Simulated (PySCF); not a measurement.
Species: Au(NCMe)(SiH3), C₂H₆AuNSi (singlet state).
Bonds: Au1–N2, Au1–Si8, N2–C3, C3–C4. Hydrogens: H5, H6, H7 on C4; H9, H10, H11 on Si8.

Method: PBE0-D3(BJ)/def2-SVP geometry optimisation, gas phase, def2 core potentials past Kr (PySCF 2.14.0); density fitting, grid level 1; the optimiser is geomeTRIC in internal coordinates, started from a GFN2-xTB structure with every atom displaced at random (about 0.03 Å).

Step 3: E = -15220.4915 eV
```
atom  x, y, z in Å  |  force x, y, z in eV/Å
Au1     0.5684   -0.0307   -1.2719    0.096  -0.005   0.042
N2      0.9696   -0.0400    0.9004   -0.290  -0.012  -0.120
C3      0.4701   -0.0347    1.9428    0.089   0.018   0.205
C4     -0.1337   -0.0245    3.2635    0.355   0.009  -0.130
H5      0.0140    0.9644    3.7230   -0.076  -0.027   0.000
H6      0.3615   -0.7832    3.8891   -0.095   0.017   0.005
H7     -1.2047   -0.2466    3.1863   -0.080  -0.007   0.021
Si8    -0.1125    0.0126   -3.4894    0.099   0.052  -0.046
H9      0.9918    0.4292   -4.4240   -0.045  -0.017   0.037
H10    -1.2324    0.9884   -3.7072   -0.025  -0.018  -0.018
H11    -0.5939   -1.3202   -3.9819   -0.027  -0.011   0.005
```

Step 4: E = -15220.5194 eV
```
atom  x, y, z in Å  |  force x, y, z in eV/Å
Au1     0.4424    0.0054   -1.2890    0.045  -0.091  -0.019
N2      0.7492   -0.0345    0.8675   -0.118   0.047  -0.083
C3      0.3885   -0.0298    1.9636   -0.133  -0.001   0.395
C4     -0.0973   -0.0267    3.3397    0.556  -0.028  -0.466
H5      0.1272    0.9474    3.7953   -0.137   0.031   0.040
H6      0.4379   -0.8051    3.9034   -0.124  -0.028   0.043
H7     -1.1748   -0.2242    3.3372   -0.106   0.011   0.109
Si8    -0.1030    0.0105   -3.5484    0.172   0.109  -0.039
H9      1.0559    0.4260   -4.4139   -0.025   0.004   0.024
H10    -1.2080    0.9782   -3.8549   -0.056  -0.037  -0.034
H11    -0.5197   -1.3327   -4.0695   -0.074  -0.019   0.030
```

Problem. Estimate the geometry and energy of step 5. (The exact step hangs on the optimiser's Hessian estimate; all steps are aligned on step 4, rigid shifts and turns removed.)

Solution. E = -15220.5437 eV, largest force 0.630 eV/Å
```
atom  x, y, z in Å  |  force x, y, z in eV/Å
Au1     0.2975    0.0315   -1.3029   -0.008  -0.125  -0.093
N2      0.4962   -0.0229    0.8444    0.006   0.084  -0.042
C3      0.2853   -0.0222    1.9779   -0.189  -0.028   0.402
C4     -0.0466   -0.0305    3.3989    0.369  -0.034  -0.509
H5      0.2465    0.9292    3.8440   -0.107   0.058   0.058
H6      0.5181   -0.8318    3.8952   -0.080  -0.048   0.051
H7     -1.1257   -0.2003    3.5056   -0.028   0.024   0.117
Si8    -0.0831    0.0134   -3.6010    0.159   0.098   0.003
H9      1.1293    0.4294   -4.3865   -0.002   0.018   0.007
H10    -1.1747    0.9598   -4.0079   -0.046  -0.032  -0.026
H11    -0.4447   -1.3411   -4.1368   -0.074  -0.015   0.033
```

The energy changes by -0.0244 eV. The first-order estimate −F·Δx gives -0.0340 eV and the mean of the old and new forces, exact on a quadratic surface, -0.0243 eV. The step makes an angle of 85° with the force vector and moves no atom by more than 0.254 Å.

The cost below is that of the whole optimisation. Time: 88 s wall; peak memory 0.51 GiB. Hardware: one thread, Arm Neoverse V1 (aarch64) (shared host).
